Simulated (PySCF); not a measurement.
Highest harmonic wavenumber (cm⁻¹) of eight silicon and germanium compounds: PBE-D3(BJ) beside B3LYP-D3(BJ), computed with PySCF for isolated molecules in the bases named; differences from unrounded values. The eight are the first of their class met in an unordered collection, after screening for sound electronic states; none was chosen by its value. Each level has its own optimised geometry.

```json
[
 {"molecule": "C3H12OSi2, SMILES CC[SiH2]C[SiH2]O", "basis": "def2-SVP", "B3LYP-D3(BJ)": "3875", "PBE-D3(BJ)": "3766", "difference": "-109"},
 {"molecule": "C₄H₁₁NSi, SMILES C1CC1([SiH3])NC", "basis": "def2-SVP", "B3LYP-D3(BJ)": "3522", "PBE-D3(BJ)": "3437", "difference": "-84"},
 {"molecule": "disilanyl(fluoro)silane (FH₇Si₃), SMILES [SiH3][SiH2][SiH2]F", "basis": "def2-SVP", "B3LYP-D3(BJ)": "2233", "PBE-D3(BJ)": "2180", "difference": "-53"},
 {"molecule": "C₂H₄F₂Si, SMILES C=C(F)[SiH2]F", "basis": "def2-SVP", "B3LYP-D3(BJ)": "3261", "PBE-D3(BJ)": "3200", "difference": "-61"},
 {"molecule": "Si(OH)2(PH2)2 (H₆O₂P₂Si), SMILES [Si](O)(P)(O)P", "basis": "def2-SVP", "B3LYP-D3(BJ)": "3854", "PBE-D3(BJ)": "3741", "difference": "-113"},
 {"molecule": "CH₇NSi₂, SMILES [SiH2]1CN[SiH2]1", "basis": "def2-SVP", "B3LYP-D3(BJ)": "3583", "PBE-D3(BJ)": "3502", "difference": "-82"},
 {"molecule": "C4H10OSi, SMILES C=C(CC)[SiH2]O", "basis": "def2-SVP", "B3LYP-D3(BJ)": "3875", "PBE-D3(BJ)": "3764", "difference": "-111"},
 {"molecule": "C3H5ClOSi, SMILES C#CC[Si@@H](O)Cl", "basis": "def2-SVP", "B3LYP-D3(BJ)": "3875", "PBE-D3(BJ)": "3764", "difference": "-110"}
]
```

PBE-D3(BJ) lies below B3LYP-D3(BJ) in 8 and above it in 0 of the eight; the mean signed difference is -90 and the largest -113 cm⁻¹.
